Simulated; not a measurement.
Program: an electronic-structure code.

A structure relaxed at PBE0-D4/def2-TZVP, charge 0, multiplicity 1:

```xyz
19

C     0.0367    1.0617    2.9185
C    -0.8520    0.3101    2.2745
O    -1.0022    0.1547    0.9493
C    -0.1070    0.8673    0.1165
C    -0.4256    0.5398   -1.3231
C    -0.2959   -0.9363   -1.6784
C     1.1070   -1.4939   -1.5027
H     0.0200    1.0713    3.9992
H     0.7794    1.6694    2.4209
H    -1.5854   -0.2859    2.8078
H     0.9233    0.5903    0.3724
H    -0.2156    1.9433    0.3021
H     0.2476    1.1340   -1.9518
H    -1.4422    0.8818   -1.5409
H    -0.9994   -1.5114   -1.0697
H    -0.6109   -1.0678   -2.7184
H     1.4236   -1.4752   -0.4571
H     1.1607   -2.5321   -1.8374
H     1.8377   -0.9211   -2.0818
```

(1) Give its formula and SMILES.

(2) Point group (tolerance 0.08 Å, 0.16 Å for H)?

(3) Summarise the bond lengths by kind.

Results:

(1) C6H12O, `C=COCCCC`.

(2) C1.

(3) 4 × C–C 1.330 to 1.524 Å; 12 × C–H 1.081 to 1.097 Å; 2 × C–O 1.343 to 1.415 Å.

Wall time of a run on this molecule (19 atoms): PBE0-D4/def2-TZVP relaxation, 37 s. It ran on one NVIDIA H100 GPU, with 2 threads of AMD EPYC 7R13. The host and GPU were shared, and the program was a development build.
